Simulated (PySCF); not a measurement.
# Magnetisability: CH₁₁B₅

Geometry (Å), atoms numbered from 1 in this order:
```xyz
17

B    -1.0369    0.9680   -0.2319
B     0.4826    1.1107    0.7722
B    -0.1324   -0.3947    0.2534
B    -0.1489   -0.1005   -1.4255
B     1.3747    0.0471   -0.4173
H    -2.1665    1.2226   -0.0460
H     0.7135    1.4902    1.8582
C    -0.5654   -1.7017    1.0973
H    -1.6190   -1.9437    0.9672
H    -0.4053   -1.5747    2.1665
H    -0.0048   -2.5866    0.8011
H    -0.4834   -0.7963   -2.3088
H     2.3976   -0.5261   -0.3979
H    -0.2781    2.0107    0.1371
H     1.5599    1.3055   -0.0075
H     1.0742    0.3824   -1.6800
H    -0.7619    1.0868   -1.5383
```

Computed, not measured: GIAO BHandHLYP/def2-SVP magnetisability, rotational g tensor and spin-rotation constants, non-relativistic, gas phase (PySCF). Geometry: GFN2-xTB.

**Question.** How diamagnetic is it, and how anisotropic?

**Answer.** Isotropic -1381 × 10⁻³⁰ J/T², or -83.2 × 10⁻⁶ cm³/mol; principal values -1459, -1342, -1341 × 10⁻³⁰ J/T², anisotropy 118 × 10⁻³⁰ J/T² (root of half the summed squared differences of the principal values). The susceptibility is in cgs units.

**Question.** Split it along the inertial axes a, b, c into diamagnetic and paramagnetic parts about the centre of mass, with the quadrupole moment.

**Answer.** 
```
axis  χ (10⁻⁶ cm³/mol)  diamagnetic (10⁻⁶ cm³/mol)  paramagnetic (10⁻⁶ cm³/mol)  summed x² of all electrons (Å²)  quadrupole Θ (D Å)
   a             -87.9                      -365.1                        277.2                             72.4               +1.17
   b             -80.8                      -489.9                        409.1                             43.0               -0.59
   c             -80.8                      -489.9                        409.1                             43.0               -0.59
```
Anisotropies 2χaa − χbb − χcc = -14.1 and 2χbb − χaa − χcc = +7.1 × 10⁻⁶ cm³/mol. Θ is traceless in Buckingham's convention.

**Question.** And the rotational g tensor?

**Answer.** 
```
axis  rotational constant (GHz)        g  nuclear part  electronic part
   a                     4.6428  +0.0277        0.6323          -0.6047
   b                     3.2434  +0.0101        0.6335          -0.6234
   c                     3.2432  +0.0101        0.6334          -0.6233
```
Prolate top; isotopes 11B, 12C, 1H; no vibrational averaging.

The PySCF run behind this (17 atoms in its input) took 16 s of wall time on one thread of Arm Neoverse V1, with a peak memory of 0.67 GiB. The host was shared, so the time is rough.
